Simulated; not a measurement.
Results of a calculation; reference values are marked as such.
Ds1.25+, configuration [Rn] 5f14 7s(up 0.5, down 0.5) 6d(up 4, down 3.75) (fractional occupations, a model configuration). Code: a radial shooting solver on a logarithmic mesh with Libxc functionals. Model: scalar-relativistic Kohn-Sham, PBE, spin-polarised, spherical densities, finite nucleus; Fermi nuclear charge, rms radius 6.05 fm (estimated from 0.836 A^(1/3) + 0.57 fm).

Unscreened Slater integrals over Kohn-Sham orbitals (eV). They are taken over the spin-up orbitals.

| integral | value |
|---|---|
| F0(6d,6d) | 13.607 |
| F2(6d,6d) | 7.1854 |
| F4(6d,6d) | 4.7869 |
| F0(6d,7s) | 11.237 |
| G2(6d,7s) | 4.0619 |
| F0(6d,6p) | 15.809 |
| F2(6d,6p) | 7.6212 |
| G1(6d,6p) | 8.4475 |
| G3(6d,6p) | 5.3107 |
| F0(7s,7s) | 10.030 |
| F0(7s,6p) | 12.179 |
| G1(7s,6p) | 1.3985 |
| F0(6p,6p) | 19.979 |
| F2(6p,6p) | 10.948 |

Derived for the open shells (J is the average intra-shell exchange parameter used in DFT+U). 6d: Racah B = F2/49 - 5 F4/441 = 0.09237 eV, C = 35 F4/441 = 0.3799 eV, C/B = 4.11, F4/F2 = 0.666, J = (F2 + F4)/14 = 0.8552 eV.

The calculation behind this took 0.82 s (wall time) on one thread (processor not recorded).
